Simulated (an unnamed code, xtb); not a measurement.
C7H5NS: 4 structures ranked

4 gas-phase structures of C7H5NS, from a drawn sample of its isomers (lower ones may exist). Each was relaxed with GFN2-xTB; where two conformers were screened, the lower at r2SCAN-D4/def2-SVP is listed:

A. `C=Cc1csc(C#N)c1`, a singlet
B. `N#Cc1ccc(S)cc1`, a singlet
C. `N#C/C=C/c1cccs1`, a singlet
D. `C=C(C#N)c1cccs1`, a singlet

Task: Make a reasoned guess at their ranking by r2SCAN-D4/def2-SVP single-point energy.

Result: Calculated order at r2SCAN-D4/def2-SVP: B (0.0), C (71.5), D (90.1), A (90.6) kJ/mol. Less than 1 kcal/mol parts D and A, so the order within that pair means little.

Energies above the lowest of each column, in kJ/mol; the last columns are at PBE0-D3(BJ)/def2-SVP geometries and were run for some of them only (a dash: not run or not comparable):

```tsv
structure	GFN2-xTB	HF/STO-3G	r2SCAN-D4/def2-SVP	PBE0-D3(BJ)/def2-SVP	CCSD(T)/def2-SVP + ΔMP2/def2-TZVPP
B	0.0	0.0	0.0	0.0	0.0
C	69.9	96.7	71.5	76.1	61.6
D	82.7	107.3	90.1	92.1	68.8
A	85.1	100.5	90.6	–	–
```

Every level run on B puts it lowest or level with the lowest. Flexible structures stand in one conformer each, not always the lowest. Frequencies (GFN2-xTB) were run for B, C, D alone. The ΔMP2 step shifts differences by up to 14.7 kJ/mol, which makes them less sure. ΔMP2 is the change of the MP2 energy from the smaller to the larger basis.

Over these structures GFN2-xTB departs from r2SCAN-D4/def2-SVP by 2.8 kJ/mol on average once a common shift is removed. The r2SCAN-D4/def2-SVP energy: about 2.5 s on a shared host (unnamed code).

Hardware for the timed runs behind this: 4 threads of Arm Neoverse V1. The machines were shared, and the unnamed code was a development build.
